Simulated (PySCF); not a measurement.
The PySCF input:
```python
from pyscf import gto, scf, dft

mol = gto.M(
    atom='''
C    -0.00000000   -0.00000000   -0.49321914
N     0.00000000    0.00000000    0.64442884
H    -0.00000000   -0.00000000   -1.55168705
''',
    basis='def2-svp',
    verbose=4,
)

mf = dft.RKS(mol)
mf.xc = 'blyp'
mf.kernel()
mf.analyze()
```

Problem. Estimate the HOMO energy that PySCF with BLYP/def2-SVP returns for this input.

Solution. -8.61 eV

Problem. Predict the total energy from BLYP/def2-SVP.

Solution. -93.327022 Ha

Problem. Give the dipole moment at the level BLYP/def2-SVP.

Solution. 2.70 D

Problem. What is the computed number of basis functions (BLYP/def2-SVP)?

Solution. 33

Problem. Estimate the nuclear repulsion energy that BLYP/def2-SVP returns for this input.

Solution. 24.2227 Eh
